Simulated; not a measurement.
Relaxation of cis-Mn(MeOH)2(tfac)2 (C₁₂H₁₆F₆MnO₆) with UKS PBE-D4/def2-SVP.

```sh
$ dft run in.yaml --threads 4 --pin off --events-out ev --progress --plain --max-ram 46080MiB --backend cuda --devices 0, --max-vram 37GiB
```

```yaml
crystal:
  periodic: [false, false, false]
  atoms:
    - {symbol: C, position_ang: [0.593190, -1.288510, 3.521760]}
    - {symbol: C, position_ang: [3.428380, 1.818620, 0.919880]}
    - {symbol: C, position_ang: [-2.136330, 0.860340, -0.201990]}
    - {symbol: C, position_ang: [-3.311260, 0.625030, -1.117220]}
    - {symbol: C, position_ang: [-1.842830, 2.200560, 0.155250]}
    - {symbol: C, position_ang: [-0.719780, 2.516050, 0.895660]}
    - {symbol: C, position_ang: [-0.450830, 4.015760, 1.125200]}
    - {symbol: C, position_ang: [0.119490, -2.997100, -0.606790]}
    - {symbol: C, position_ang: [-0.386480, -4.400980, -0.368190]}
    - {symbol: C, position_ang: [0.012880, -2.509820, -1.933040]}
    - {symbol: C, position_ang: [0.368030, -1.224770, -2.303820]}
    - {symbol: C, position_ang: [-0.002360, -0.819140, -3.747130]}
    - {symbol: F, position_ang: [-1.201350, 4.515550, 2.124170]}
    - {symbol: F, position_ang: [-0.709600, 4.772870, 0.047340]}
    - {symbol: F, position_ang: [0.828170, 4.248470, 1.456930]}
    - {symbol: F, position_ang: [-1.314660, -0.528780, -3.856530]}
    - {symbol: F, position_ang: [0.240470, -1.785250, -4.647320]}
    - {symbol: F, position_ang: [0.662700, 0.265830, -4.152900]}
    - {symbol: Mn, position_ang: [0.706100, -0.232830, 0.541360]}
    - {symbol: O, position_ang: [1.454720, -0.412530, 2.799860]}
    - {symbol: O, position_ang: [2.783220, 0.848270, 0.106330]}
    - {symbol: O, position_ang: [-1.462000, -0.123920, 0.180530]}
    - {symbol: O, position_ang: [0.126980, 1.730720, 1.413450]}
    - {symbol: O, position_ang: [0.574970, -2.354230, 0.364280]}
    - {symbol: O, position_ang: [0.917330, -0.319530, -1.622170]}
    - {symbol: H, position_ang: [1.263470, 0.495620, 3.080470]}
    - {symbol: H, position_ang: [0.788720, -1.208500, 4.595900]}
    - {symbol: H, position_ang: [0.823570, -2.297890, 3.183320]}
    - {symbol: H, position_ang: [-0.459780, -1.068320, 3.317970]}
    - {symbol: H, position_ang: [2.721310, 1.187030, -0.797390]}
    - {symbol: H, position_ang: [4.395990, 2.092360, 0.490070]}
    - {symbol: H, position_ang: [3.586390, 1.352020, 1.890520]}
    - {symbol: H, position_ang: [2.814210, 2.713520, 1.042200]}
    - {symbol: H, position_ang: [-3.607160, -0.419480, -1.072700]}
    - {symbol: H, position_ang: [-3.015040, 0.853690, -2.139890]}
    - {symbol: H, position_ang: [-4.145920, 1.265630, -0.848440]}
    - {symbol: H, position_ang: [-2.467370, 2.993530, -0.218900]}
    - {symbol: H, position_ang: [-1.462590, -4.429920, -0.524700]}
    - {symbol: H, position_ang: [-0.165420, -4.704440, 0.651280]}
    - {symbol: H, position_ang: [0.077190, -5.091580, -1.067820]}
    - {symbol: H, position_ang: [-0.426720, -3.153960, -2.676800]}
basis:
  gaussian: {orbitals: def2-SVP, fitting: {mean_field: def2-universal-jkfit}}
magnetization: {spin_polarized: true, initial_magnetization: 5}
hamiltonian: {xc: pbe, dispersion: d4}
scf: {lower_state_search: "off"}
output: {orbitals: {seedname: orbitals}}
relax: {f_tol: 0.03, max_steps: 70}
```

Run time 2.1 min (4 threads of AMD EPYC 7R13 on a shared host and a share (37 GiB) of an NVIDIA H100 80GB HBM3), peak host memory 0.98 GiB.

Positions (Å) and forces (eV/Å) at steps 1, 2, 3, 4, 5, 6 of 25:

```xyz
41
step=1 energy=-72528.4285 eV
C     0.593   -1.289    3.522    0.298    0.240   -0.072
C     3.428    1.819    0.920   -0.277   -0.233   -0.332
C    -2.136    0.860   -0.202   -0.513    0.322   -0.146
C    -3.311    0.625   -1.117    0.360   -0.120    0.423
C    -1.843    2.201    0.155    0.121   -0.341   -0.098
C    -0.720    2.516    0.896    0.190    0.573    0.105
C    -0.451    4.016    1.125    0.042    0.306    0.237
C     0.119   -2.997   -0.607   -0.429   -0.678   -0.790
C    -0.386   -4.401   -0.368    0.349    0.506    0.166
C     0.013   -2.510   -1.933    0.009   -0.014    0.481
C     0.368   -1.225   -2.304   -0.095    0.151   -0.754
C    -0.002   -0.819   -3.747    0.135    0.201   -0.289
F    -1.201    4.516    2.124   -0.426   -0.054    0.492
F    -0.710    4.773    0.047   -0.224    0.080   -0.658
F     0.828    4.248    1.457    0.653   -0.141    0.127
F    -1.315   -0.529   -3.857   -0.689    0.101    0.299
F     0.240   -1.785   -4.647    0.188   -0.663   -0.210
F     0.663    0.266   -4.153    0.421    0.464    0.078
Mn    0.706   -0.233    0.541   -0.194    0.293   -0.243
O     1.455   -0.413    2.800    0.129   -0.088   -0.773
O     2.783    0.848    0.106   -0.406   -0.559    0.291
O    -1.462   -0.124    0.181    0.830   -1.049    0.142
O     0.127    1.731    1.413    0.910   -0.804    0.204
O     0.575   -2.354    0.364    0.504    1.010    1.303
O     0.917   -0.320   -1.622    0.251    0.771    0.919
H     1.263    0.496    3.080   -0.157    0.503    0.008
H     0.789   -1.208    4.596    0.025   -0.052    0.552
H     0.824   -2.298    3.183    0.024   -0.541   -0.159
H    -0.460   -1.068    3.318   -0.579    0.047   -0.066
H     2.721    1.187   -0.797   -0.174    0.006   -0.481
H     4.396    2.092    0.490    0.567    0.149   -0.120
H     3.586    1.352    1.891    0.137   -0.196    0.582
H     2.814    2.714    1.042   -0.351    0.503    0.153
H    -3.607   -0.419   -1.073   -0.184   -0.632    0.000
H    -3.015    0.854   -2.140    0.187    0.130   -0.678
H    -4.146    1.266   -0.848   -0.589    0.439    0.097
H    -2.467    2.994   -0.219   -0.413    0.582   -0.289
H    -1.463   -4.430   -0.525   -0.716   -0.063   -0.125
H    -0.165   -4.704    0.651    0.119   -0.211    0.610
H     0.077   -5.092   -1.068    0.239   -0.506   -0.466
H    -0.427   -3.154   -2.677   -0.271   -0.433   -0.521
41
step=2 energy=-72528.8531 eV
C     0.577   -1.259    3.471    0.097    0.123   -0.067
C     3.341    1.777    0.909   -0.039   -0.060   -0.054
C    -2.100    0.816   -0.195   -0.078    0.199   -0.246
C    -3.290    0.590   -1.104    0.090   -0.025    0.240
C    -1.764    2.163    0.146    0.096   -0.224    0.041
C    -0.631    2.494    0.892   -0.091    0.357   -0.004
C    -0.396    4.001    1.151   -0.036   -0.019    0.049
C     0.118   -2.957   -0.574   -0.122   -0.263   -0.281
C    -0.361   -4.376   -0.329    0.129    0.231    0.059
C     0.007   -2.460   -1.905    0.071    0.027    0.226
C     0.367   -1.167   -2.294   -0.115    0.010   -0.346
C     0.002   -0.772   -3.745    0.166    0.027    0.050
F    -1.165    4.458    2.166   -0.068   -0.056    0.130
F    -0.685    4.752    0.067   -0.075    0.081   -0.186
F     0.888    4.244    1.478    0.193    0.031    0.063
F    -1.320   -0.482   -3.831   -0.256    0.078    0.052
F     0.245   -1.763   -4.628    0.031   -0.183   -0.097
F     0.679    0.314   -4.147    0.107    0.116   -0.019
Mn    0.697   -0.209    0.515   -0.060    0.045   -0.054
O     1.370   -0.352    2.690   -0.044   -0.231   -0.018
O     2.717    0.765    0.118   -0.044   -0.086    0.082
O    -1.421   -0.191    0.153    0.228   -0.257    0.180
O     0.245    1.717    1.396    0.158   -0.304    0.015
O     0.566   -2.304    0.413    0.163    0.285    0.358
O     0.893   -0.240   -1.606    0.077    0.220    0.315
H     1.139    0.562    2.950   -0.106    0.188   -0.084
H     0.821   -1.178    4.548    0.038    0.020    0.106
H     0.817   -2.275    3.121    0.004   -0.126   -0.076
H    -0.508   -1.081    3.324   -0.083    0.005   -0.006
H     2.618    1.080   -0.799   -0.071   -0.061   -0.158
H     4.315    2.075    0.476    0.133    0.014   -0.056
H     3.529    1.334    1.901    0.008   -0.051    0.140
H     2.697    2.667    1.032   -0.100    0.076    0.024
H    -3.604   -0.463   -1.054   -0.049   -0.167    0.010
H    -2.990    0.808   -2.144    0.069    0.020   -0.188
H    -4.130    1.254   -0.844   -0.163    0.120   -0.003
H    -2.400    2.970   -0.224   -0.087    0.153   -0.067
H    -1.452   -4.427   -0.485   -0.204   -0.038   -0.027
H    -0.130   -4.684    0.701    0.040   -0.043    0.163
H     0.107   -5.074   -1.042    0.058   -0.147   -0.130
H    -0.409   -3.127   -2.665   -0.066   -0.086   -0.131
41
step=3 energy=-72528.9141 eV
C     0.565   -1.278    3.472    0.005    0.046   -0.057
C     3.327    1.708    0.862    0.042   -0.012    0.047
C    -2.073    0.826   -0.222   -0.260   -0.062    0.319
C    -3.289    0.572   -1.089    0.073    0.020   -0.126
C    -1.738    2.179    0.111    0.103   -0.063   -0.115
C    -0.620    2.519    0.881   -0.035    0.155   -0.053
C    -0.407    4.026    1.172   -0.019   -0.080    0.019
C     0.148   -2.928   -0.557   -0.084   -0.017    0.003
C    -0.318   -4.351   -0.305    0.037    0.027   -0.015
C     0.023   -2.421   -1.887    0.061    0.025    0.038
C     0.367   -1.119   -2.282   -0.010   -0.067   -0.123
C     0.013   -0.726   -3.737    0.079   -0.023    0.097
F    -1.185    4.441    2.202    0.052   -0.044   -0.030
F    -0.714    4.791    0.099   -0.013    0.024    0.038
F     0.879    4.281    1.504   -0.031    0.015   -0.011
F    -1.312   -0.424   -3.818   -0.035    0.045   -0.036
F     0.248   -1.731   -4.614   -0.030    0.031    0.003
F     0.704    0.353   -4.140   -0.012   -0.049   -0.010
Mn    0.681   -0.189    0.517   -0.048   -0.033   -0.042
O     1.300   -0.345    2.663   -0.156    0.065    0.216
O     2.711    0.661    0.106    0.085    0.103    0.001
O    -1.420   -0.185    0.187    0.056    0.094   -0.088
O     0.257    1.736    1.383   -0.017   -0.041    0.023
O     0.589   -2.270    0.438    0.026   -0.035   -0.061
O     0.878   -0.184   -1.586   -0.051   -0.007   -0.027
H     0.995    0.569    2.873    0.032   -0.099   -0.053
H     0.837   -1.179    4.546   -0.001    0.006   -0.059
H     0.831   -2.292    3.117   -0.012    0.044   -0.004
H    -0.536   -1.144    3.353    0.099   -0.009    0.017
H     2.613    0.928   -0.832   -0.037   -0.076    0.055
H     4.313    1.988    0.428   -0.046   -0.019    0.005
H     3.502    1.305    1.880   -0.036    0.025   -0.072
H     2.675    2.604    0.944    0.029   -0.047   -0.007
H    -3.632   -0.476   -0.964    0.053    0.124    0.006
H    -2.993    0.708   -2.155   -0.058   -0.045    0.100
H    -4.116    1.281   -0.871    0.085   -0.064   -0.036
H    -2.371    2.989   -0.279    0.036   -0.029    0.013
H    -1.419   -4.415   -0.446    0.041    0.004    0.014
H    -0.071   -4.657    0.729    0.001    0.021   -0.037
H     0.143   -5.056   -1.026   -0.021    0.014    0.024
H    -0.386   -3.094   -2.654    0.016    0.034    0.025
41
step=4 energy=-72528.9302 eV
C     0.550   -1.267    3.484    0.009    0.039   -0.060
C     3.337    1.676    0.840    0.015   -0.013    0.059
C    -2.100    0.825   -0.167    0.235    0.007   -0.305
C    -3.281    0.561   -1.079   -0.098    0.027    0.026
C    -1.732    2.184    0.106   -0.068   -0.044    0.044
C    -0.612    2.532    0.870   -0.089    0.058    0.067
C    -0.408    4.034    1.180    0.034   -0.051   -0.050
C     0.153   -2.917   -0.565    0.095   -0.013    0.052
C    -0.288   -4.345   -0.310   -0.041   -0.022   -0.017
C     0.025   -2.408   -1.894   -0.002    0.026   -0.030
C     0.359   -1.104   -2.291   -0.018   -0.050    0.005
C     0.009   -0.710   -3.745    0.040   -0.019    0.038
F    -1.182    4.423    2.224    0.072   -0.051   -0.064
F    -0.730    4.815    0.121   -0.007   -0.005    0.083
F     0.878    4.295    1.508   -0.069    0.005   -0.030
F    -1.315   -0.391   -3.826    0.046    0.019   -0.031
F     0.231   -1.718   -4.622   -0.043    0.064    0.035
F     0.712    0.361   -4.151   -0.030   -0.072    0.002
Mn    0.666   -0.183    0.517   -0.029   -0.024    0.022
O     1.245   -0.308    2.674   -0.156    0.064    0.218
O     2.715    0.607    0.121    0.073    0.092   -0.060
O    -1.435   -0.181    0.236   -0.125    0.102    0.073
O     0.258    1.743    1.381   -0.033    0.076   -0.022
O     0.605   -2.260    0.428   -0.057   -0.054   -0.118
O     0.857   -0.164   -1.588   -0.050   -0.029   -0.078
H     0.898    0.597    2.869    0.078   -0.144   -0.066
H     0.841   -1.171    4.554   -0.016   -0.013   -0.060
H     0.836   -2.270    3.111   -0.017    0.060    0.022
H    -0.556   -1.161    3.387    0.095   -0.010    0.018
H     2.621    0.832   -0.830   -0.006   -0.036    0.106
H     4.331    1.926    0.404   -0.074   -0.017    0.024
H     3.493    1.311    1.877   -0.031    0.040   -0.114
H     2.693    2.582    0.881    0.056   -0.070   -0.009
H    -3.639   -0.479   -0.933    0.017    0.126   -0.013
H    -2.945    0.657   -2.140   -0.017   -0.032    0.205
H    -4.109    1.286   -0.919    0.108   -0.109   -0.041
H    -2.359    2.993   -0.298    0.035   -0.059    0.034
H    -1.392   -4.424   -0.428    0.083    0.005    0.019
H    -0.016   -4.649    0.720   -0.011    0.029   -0.073
H     0.165   -5.047   -1.042   -0.030    0.054    0.046
H    -0.382   -3.083   -2.662    0.026    0.040    0.045
41
step=5 energy=-72528.9455 eV
C     0.536   -1.258    3.499    0.025    0.039   -0.055
C     3.344    1.665    0.834   -0.012   -0.011    0.033
C    -2.090    0.827   -0.175    0.040    0.032   -0.065
C    -3.281    0.555   -1.069   -0.029    0.029   -0.021
C    -1.726    2.187    0.097   -0.033   -0.036   -0.010
C    -0.612    2.537    0.866   -0.019    0.021    0.006
C    -0.409    4.037    1.180    0.015   -0.015   -0.024
C     0.166   -2.918   -0.578    0.036    0.000    0.048
C    -0.272   -4.346   -0.322   -0.013   -0.024   -0.012
C     0.026   -2.405   -1.903    0.000    0.013   -0.035
C     0.351   -1.099   -2.297    0.013   -0.032    0.021
C     0.003   -0.703   -3.750    0.010   -0.002   -0.002
F    -1.172    4.413    2.235    0.040   -0.025   -0.021
F    -0.747    4.826    0.132   -0.007   -0.018    0.063
F     0.879    4.302    1.496   -0.045   -0.003   -0.038
F    -1.317   -0.369   -3.833    0.037    0.015   -0.009
F     0.214   -1.713   -4.626   -0.033    0.033    0.028
F     0.717    0.360   -4.157   -0.008   -0.045    0.005
Mn    0.662   -0.185    0.520   -0.011   -0.009    0.041
O     1.221   -0.292    2.692   -0.092   -0.002    0.121
O     2.722    0.585    0.132    0.032    0.032   -0.045
O    -1.438   -0.176    0.254   -0.032    0.035   -0.001
O     0.260    1.749    1.376   -0.024    0.069   -0.006
O     0.620   -2.262    0.414   -0.030   -0.017   -0.061
O     0.845   -0.160   -1.590   -0.029    0.004   -0.045
H     0.864    0.608    2.879    0.045   -0.063   -0.049
H     0.830   -1.165    4.567   -0.010   -0.016   -0.017
H     0.827   -2.256    3.121   -0.010    0.023    0.017
H    -0.569   -1.159    3.407    0.036   -0.006    0.013
H     2.631    0.790   -0.822   -0.001   -0.005    0.060
H     4.341    1.900    0.401   -0.038   -0.008    0.019
H     3.486    1.322    1.879   -0.014    0.027   -0.071
H     2.706    2.575    0.850    0.035   -0.045   -0.005
H    -3.655   -0.472   -0.888    0.010    0.073   -0.007
H    -2.946    0.610   -2.131   -0.020   -0.025    0.123
H    -4.095    1.298   -0.930    0.081   -0.070   -0.023
H    -2.353    2.992   -0.310    0.017   -0.029    0.013
H    -1.376   -4.425   -0.426    0.047    0.007    0.011
H     0.014   -4.651    0.702   -0.005    0.011   -0.040
H     0.173   -5.045   -1.061   -0.018    0.027    0.022
H    -0.380   -3.079   -2.671    0.013    0.014    0.020
41
step=6 energy=-72528.9590 eV
C     0.500   -1.248    3.527    0.017    0.014   -0.029
C     3.346    1.639    0.818   -0.028    0.007   -0.006
C    -2.083    0.829   -0.165   -0.058    0.034    0.064
C    -3.280    0.545   -1.044   -0.016   -0.004   -0.064
C    -1.720    2.191    0.087   -0.006   -0.019   -0.025
C    -0.607    2.550    0.852    0.027   -0.037   -0.030
C    -0.408    4.046    1.171   -0.005    0.061   -0.011
C     0.187   -2.915   -0.593    0.006    0.006    0.022
C    -0.237   -4.347   -0.342    0.007   -0.023    0.001
C     0.032   -2.396   -1.914    0.003   -0.007   -0.029
C     0.345   -1.087   -2.302    0.026    0.003    0.042
C     0.001   -0.686   -3.752   -0.030    0.013   -0.052
F    -1.136    4.396    2.261    0.041   -0.007   -0.014
F    -0.798    4.848    0.150    0.004   -0.049    0.073
F     0.887    4.323    1.441   -0.043    0.001   -0.043
F    -1.309   -0.312   -3.835    0.051    0.007    0.017
F     0.178   -1.704   -4.627   -0.022    0.011    0.015
F     0.745    0.353   -4.167    0.008   -0.022    0.004
Mn    0.656   -0.185    0.530    0.010   -0.007    0.015
O     1.180   -0.286    2.719    0.003   -0.005   -0.040
O     2.731    0.545    0.134   -0.008   -0.019    0.014
O    -1.442   -0.168    0.291    0.036   -0.017   -0.038
O     0.272    1.769    1.358    0.005    0.012    0.036
O     0.640   -2.261    0.398   -0.014    0.021    0.013
O     0.831   -0.146   -1.591   -0.026    0.024   -0.014
H     0.820    0.614    2.883   -0.004    0.022    0.018
H     0.803   -1.161    4.592    0.002   -0.006    0.030
H     0.786   -2.246    3.147    0.001   -0.017    0.001
H    -0.603   -1.148    3.447   -0.036    0.003    0.002
H     2.637    0.733   -0.823   -0.007    0.020    0.003
H     4.348    1.860    0.392    0.013    0.003    0.014
H     3.470    1.321    1.871    0.009    0.010   -0.012
H     2.712    2.551    0.804    0.013   -0.020   -0.004
H    -3.686   -0.458   -0.807    0.010    0.063   -0.010
H    -2.936    0.526   -2.103   -0.030   -0.017    0.081
H    -4.071    1.317   -0.954    0.052   -0.046   -0.018
H    -2.349    2.990   -0.325   -0.010    0.010   -0.008
H    -1.341   -4.430   -0.419    0.002    0.004    0.004
H     0.075   -4.658    0.671    0.002   -0.008   -0.004
H     0.194   -5.035   -1.097   -0.004   -0.002   -0.008
H    -0.369   -3.069   -2.683   -0.004   -0.014   -0.011
```

Single mean-field runs in def2-SVP are fitted with def2-universal-jkfit. The relaxation made no stability test and no search for a lower SCF solution. No other spin state of charge 0 was run.
